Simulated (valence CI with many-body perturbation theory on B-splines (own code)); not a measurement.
**Sensitivity of CI+MBPT for Hs103+**

Computed by valence CI with perturbative core correlation (CI+MBPT): three valence electrons over a frozen Dirac-Fock core [He], radial functions for each j: 6 s, 6 p, 5 d, 3 f, 1 g, with the one-electron correlation potential Σ1 (screened to all orders), the two-electron term Σ2, the three-electron term Σ3, Breit, model QED; selected single and double excitations, second order for the rest, scaled by the run's own slope (own B-spline code, finite nucleus).

No measured spectrum was set against this ion. As an estimate, large intervals hold to a few tenths of a per cent, small ones and those within an open d or f shell to about a per cent.

The reference run has the lowest level (2s^2 2p1/2) J=1/2 and an ionisation energy of 48095.3 eV. Its largest variational space holds 3090 state functions.

Levels are named by their leading jj configuration (3d3/2^4 stands for four electrons in 3d with j = 3/2), which in mixed levels can hold well under half, so a name can repeat and another be missing. Letters in brackets count levels of one name in rising energy.

Changed runs:
A. scale of Σ1 1 → 0.8
B. core polarisation of operators on → off
C. scale of Σ1 1 → 0; scale of Σ2 1 → 0; three-electron term on → off
D. factor on the speed of light 1 → 1.1 (bad on purpose)

Excitation energies of the reference run in Ry, and shifts in cm⁻¹:

```tsv
Level	Reference	A	B	C	D
(2s 2p1/2^2) J=1/2	37.8	+1413	0	+12244	-181705
(2s^2 2p3/2) J=3/2	686.8	-1397	0	-5344	-19664592
(2s 2p1/2 2p3/2) J=3/2 [a]	712.0	0	0	+2781	-19663813
(2s 2p1/2 2p3/2) J=5/2	714.8	+3.5	0	+3789	-19592608
(2s 2p1/2 2p3/2) J=3/2 [b]	725.2	+1.4	0	+5683	-19689469
(2s 2p1/2 2p3/2) J=1/2	725.6	+1.9	0	+6375	-19715264
(2p1/2^2 2p3/2) J=3/2	763.3	+1387	0	+17456	-19834689
(2s 2p3/2^2) J=5/2	1400.9	-1429	0	-3726	-39379023
(2s 2p3/2^2) J=1/2	1415.2	-1431	0	-2918	-39469272
(2s 2p3/2^2) J=3/2	1415.3	-1430	0	-1177	-39480096
(2p1/2 2p3/2^2) J=3/2	1443.0	+1.5	0	+7599	-39427910
(2p1/2 2p3/2^2) J=5/2	1443.9	+2.6	0	+7223	-39371442
Ionisation energy (eV)	48095.3	-0.23	0	-0.8	-2675.6
```

No effect on these energies: B.

Time and hardware: 4 timed runs behind this took 4.7 to 6.8 s of wall time each, on one thread of Intel Xeon Platinum 8488C (Sapphire Rapids). The hosts were shared with other jobs, which can slow a run.
